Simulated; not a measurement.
Molecule: LiO, net charge 0, doublet state. SMILES: [O][Li]

Atoms: Li1, O2. Bonds: Li1-O2.

Optimised bond lengths (Å) and angles (degrees) at several levels: HF/def2-TZVP with the program; SVWN5/def2-TZVP with the program; wB97X-V/def2-TZVP with the program.

```
coordinate  HF/def2-TZVP  SVWN5/def2-TZVP  wB97X-V/def2-TZVP
----------  ------------  ---------------  -----------------
Li1-O2               [?]            1.675              1.688
```

Question: Some entries are withheld; supply them.

Answer: 
- Li1-O2, HF/def2-TZVP: 1.675
